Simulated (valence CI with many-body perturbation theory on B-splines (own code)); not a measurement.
Rn71+: calculated level list

Method: valence CI with perturbative core correlation (CI+MBPT): five valence electrons over a frozen Dirac-Fock core [Ne], a basis of 9 s, 9 p, 8 d, 6 f, 3 g, 1 h functions for each j, with the one-electron correlation potential Σ1 (screened to all orders), the two-electron term Σ2, the three-electron term Σ3, Breit, model QED; selected single and double excitations, second order for the rest (own B-spline code, finite nucleus).

No measured spectrum was set against this ion. As an estimate, large intervals hold to a few tenths of a per cent, small ones and those within an open d or f shell to about a per cent. Among the levels kept, up to 620 cm⁻¹ of a level comes from second order outside the variational space, and about a tenth of that is noise between levels of different J, which matters for small intervals.

Levels 46 to 53 of 53, with energies above the lowest level, (3s^2 3p1/2^2 3p3/2) J=3/2. "Leading %" is the weight of the configuration and term that name the level; weights of strongly mixed levels are sums over their largest components and can fall short. In the jj column 3d3/2^4 stands for four electrons in 3d with j = 3/2. Lifetimes count E1, E2, E3, M1 and M2 decay at the calculated energies, and are blank where another channel may lead or the interval is too uncertain; long ones can be off by a factor of two.

| No. | Configuration | Term | J | E (eV) | Leading % | Lifetime | g | Leading jj |
| --- | --- | --- | --- | --- | --- | --- | --- | --- |
| 46 | 3s²3p3d² | ⁴P° | 1/2 | 1474.6 | 47 | 1.17 ps | 1.759 | 3s^2 3p1/2 3d3/2 3d5/2 (97 %) |
| 47 | 3s²3p3d² | ²H° | 9/2 | 1475.1 | 54 | 1.56 ps | 1.002 | 3s^2 3p1/2 3d3/2 3d5/2 (99 %) |
| 48 | 3s²3p³ | ²P° | 3/2 | 1478.7 | 50 | 41.6 ps | 1.304 | 3s^2 3p3/2^3 (98 %) |
| 49 | 3s3p²3d² | ⁴F | 3/2 | 1508.9 | 43 | 8.52 ps | 0.480 | 3s 3p1/2^2 3d3/2^2 (99 %) |
| 50 | 3s²3p3d² | ⁴D° | 5/2 | 1518.2 | 22 | 53.7 fs | 1.141 | 3s^2 3p1/2 3d3/2 3d5/2 (78 %) |
| 51 | 3s3p²3d² | ⁴F | 5/2 | 1521.5 | 23 | 8.15 ps | 1.038 | 3s 3p1/2^2 3d3/2^2 (98 %) |
| 52 | 3s²3p3d² | ²F° | 7/2 | 1521.8 | 41 | 65.1 fs | 1.109 | 3s^2 3p1/2 3d3/2 3d5/2 (85 %) |
| 53 | 3s²3p3d² | ²P° | 3/2 | 1529.6 | 22 | 52.6 fs | 1.310 | 3s^2 3p1/2 3d3/2 3d5/2 (81 %) |

The run behind this took 3 min (wall time) on one thread of AMD EPYC 7R43 (Zen 3). The host was shared, so the time is rough.
